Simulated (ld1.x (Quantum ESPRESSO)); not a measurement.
Building the ultrasoft potential for uranium (LDA (PZ), fully relativistic).

- Element: uranium (U)
- Generator: ld1.x (Quantum ESPRESSO) 7.5
- Type: ultrasoft
- Functional: LDA (PZ)
- Relativity: fully relativistic
- Frozen core: [Xe] 4f14 5d10
- Valence charge: 14
- Reference configuration: 5f3 6s2 6p6 6d1 7s0 7p0 (charge +2)
- Partial waves: 6s (bound): rcut 2.00, rcutus 2.15 bohr; 7s (bound, empty): rcut 2.00, rcutus 2.15 bohr; 6p (bound): rcut 2.70, rcutus 3.35 bohr; 7p (bound, empty): rcut 2.70, rcutus 3.35 bohr; 6d (bound): rcut 2.30, rcutus 2.85 bohr; 6d channel at -0.55 Ry: rcut 2.30, rcutus 2.85 bohr; 5f (bound): rcut 1.20, rcutus 1.30 bohr; 5f channel at 1.85 Ry: rcut 1.20, rcutus 1.30 bohr
- Local potential: all-electron potential smoothed inside 1.00 bohr (lloc = -1)
- Core correction: a·sin(br)/r model core inside 0.65 bohr
- Augmentation charge: PSQ, inside the norm-conserving radii

Open shells are filled in proportion to 2j + 1 (rel_dist='average').

Poles of the logarithmic derivatives, all-electron (AE) and pseudo (PS). s: poles at -4.5, -0.0 (AE) and -4.5, -0.0, 3.4 (PS) Ry. p1/2: poles at -3.2, 0.8 (AE) and -3.2, 0.6, 3.3 (PS) Ry. p3/2: poles at -2.4, 1.4 (AE) and -2.4, 1.2 (PS) Ry. d3/2: poles at -0.7, 3.0 (AE) and -0.7, 2.9 (PS) Ry. d5/2: poles at -0.6, 3.2 (AE) and -0.6, 3.0 (PS) Ry. f5/2: poles at -1.2, 1.6 (AE) and -1.2, 1.6 (PS) Ry. f7/2: poles at -1.1, 1.6 (AE) and -1.1, 1.6 (PS) Ry. Test radius 3.66 bohr.

* Ghost test: ghost state, extra bound levels that the all-electron valence spectrum of the same l lacks: p1/2 at -152.4 eV (s, p3/2 not tested) (other channels not judged); a true bound ghost makes a file unfit for plane-wave use (spherical-Bessel basis up to 400 Ry, 20 bohr box)
* Configuration tests: test run stopped at test 4 of 7 (negative rho)
* Lowest eigenvalue of the overlap operator: -0.90 (p3/2 channel); it is negative, so in a basis up to 400 Ry S is not positive definite and the file is unfit for use
* Density cutoff estimated by the generator: 414 Ry

An occupied level of the Bessel-basis test differs from the generator's by 0.03 Ry, so cutoffs were not judged. Note: ghost state, extra bound levels that the all-electron valence spectrum of the same l lacks: p1/2 at -152.4 eV (s, p3/2 not tested) (other channels not judged). Its overlap operator is not positive definite in a basis up to 400 Ry (lowest eigenvalue s -0.10, p3/2 -0.90), so the file is unfit for use: the generalised eigenproblem breaks down once the basis is large enough, and its test numbers describe a broken file.

Time and hardware: the calculation behind this took 3.7 s of wall time on one thread (processor not recorded).
